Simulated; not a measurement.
Mean bond length (Å) of eight compounds of closed-shell metals: PBE-D3(BJ) beside PBE0-D3(BJ), computed with an electronic-structure code for isolated molecules in the bases named; differences from unrounded values. The eight are the first of their class met in an unordered collection, after screening for sound electronic states; none was chosen by its value. Each level has its own optimised geometry.

| molecule | basis | PBE0-D3(BJ) | PBE-D3(BJ) | difference |
|---|---|---|---|---|
| Al(H)(Cl)(Et) (C2H6AlCl), SMILES [AlH]([CH2]C)[Cl] | def2-SVP | 1.411 | 1.421 | 0.010 |
| Al(CF3)(Cl)2 (CAlCl2F3), SMILES F[C](F)(F)[Al]([Cl])[Cl] | def2-SVP | 1.700 | 1.715 | 0.016 |
| Al(Br)(OMe)(NH2) (CH5AlBrNO), SMILES C[O][Al]([NH2])[Br] | def2-SVP | 1.381 | 1.392 | 0.012 |
| Al(F)3(MeCN) (C₂H₃AlF₃N), SMILES CC#N.[F][Al]([F])[F] (of its parts, which are bonded in the computed structure), neutral, multiplicity 1 | def2-SVP | 1.431 | 1.441 | 0.011 |
| Zn(Br)(OMe) (CH3BrOZn), SMILES C[O][Zn][Br] | def2-SVP | 1.452 | 1.463 | 0.011 |
| Ga(F)2(Cl)(NH3) (ClF2GaH3N), SMILES N.[F][Ga]([F])[Cl] (of its parts, which are bonded in the computed structure), neutral, multiplicity 1 | def2-SVP | 1.541 | 1.556 | 0.015 |
| Al(AsH2)(F)(OH) (AlAsFH3O), SMILES [Al]([OH])([AsH2])[F] | def2-SVP | 1.629 | 1.645 | 0.016 |
| C2H8AlNO, SMILES CC[O][AlH][NH2] | def2-SVP | 1.292 | 1.302 | 0.010 |

PBE-D3(BJ) lies below PBE0-D3(BJ) in 0 and above it in 8 of the eight; the mean signed difference is 0.013 and the largest 0.016 Å.
